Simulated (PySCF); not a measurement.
Fine-structure interval of Lr⁹⁸⁺ by level of theory

Lr⁹⁸⁺ [He] 2s2 2p1 [2p1/2^1, M_J = 1/2] → Lr⁹⁸⁺ [He] 2s2 2p1 [2p3/2^1, M_J = 3/2], as a difference of total energies. All numbers are calculated (PySCF 2.14, the two-component X2C-1e Hamiltonian, in an uncontracted even-tempered set (16 s from 110 bohr⁻², ratio 2.4; 14 p from 140 bohr⁻², ratio 2.4; 5 d from 460 bohr⁻², ratio 2.6; 4 f from 680 bohr⁻², ratio 2.6)). Correlated levels: nothing frozen; the 26 highest virtual spinors dropped. "Screened" scales the spin-orbit matrix elements by Boettger's factors to mimic the two-electron term; Breit and QED terms are absent.

| method | fine-structure interval (cm⁻¹) |
| --- | --- |
| GHF (screened spin-orbit) | 58679000 |
| GMP2 (screened spin-orbit) | 58648000 |
| GHF (bare spin-orbit) | 60225000 |
